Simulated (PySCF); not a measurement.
**CH8Ge2O2**

The system: CH8Ge2O2, a small molecule; neutral, singlet. The structure, one conformer, was relaxed in the gas phase by PBE0-D3(BJ)/def2-SVP. No frequency run checks that it is a minimum.

SMILES: [CH3][GeH]([OH])[O][GeH3]

```xyz
13

Ge   -0.121    0.874    0.705
C    -1.764   -0.103    0.971
O     0.392    0.818   -0.994
Ge    1.071   -0.591   -1.845
O     1.102   -0.005    1.658
H    -0.148    2.370    1.062
H    -2.112    0.008    2.008
H    -2.542    0.269    0.290
H    -1.591   -1.170    0.770
H     2.590   -0.656   -1.593
H     0.776   -0.368   -3.336
H     0.393   -1.883   -1.343
H     1.962    0.426    1.656
```
(Å; atoms numbered from 1)

Shieldings: GIAO PBE0/pcSseg-1. Shifts are against computed references at the same level: C TMS (σ 184.4 ppm), H TMS (σ 31.27 ppm). Core levels by delta-SCF with SCAN, pcX-2 on the ionised atom and pcseg-1 elsewhere, spin-free X2C; from the vacuum level, for chosen atoms.

Give the shieldings and core levels atom by atom.


```csv
atoms,bonded to,σ (ppm),δ (ppm),core level (eV)
Ge1,1 C + 2 O + 1 H,1261.3,-,-
C2,1 Ge + 3 H,185.4,-0.9,1s 290.50
O3,2 Ge,297.5,-,1s 536.75
Ge4,1 O + 3 H,1420.0,-,-
O5,1 Ge + 1 H,278.8,-,1s 537.87
H6,1 Ge,25.64,5.63,-
H7 H8 H9,1 C,30.77,0.50,-
H10 H11 H12,1 Ge,26.15,5.12,-
H13,1 O,30.15,1.12,-
```

Values are those of this one static structure, with the three H of a rotating XH3 group averaged; atoms that internal rotation interchanges would show their mean in an NMR spectrum.

Which of O3, O5 holds its core electrons tightest, and by how much against the loosest?

O5 (bonded to 1 Ge + 1 H), by 1.12 eV over O3 (bonded to 2 Ge).

By CAM-B3LYP/def2-SVPD (TDDFT singlets, Tamm-Dancoff triplets, ionisation by delta-SCF), where does absorption start, and what does vertical ionisation take?

The lowest singlet lies at 6.95 eV (f 0.013), the strongest of the first 6 at 7.68 eV (f 0.037), the lowest triplet at 6.54 eV; vertical ionisation takes 10.24 eV.

Shieldings and excitations lack spin-orbit coupling, which matters at and next to atoms heavier than Zn.

The 3 runs behind this took 3.3 min in all, one thread each of Intel Xeon 6975P-C on a shared host, launched as `OMP_NUM_THREADS=1 python cluster_run.py task.json out`.
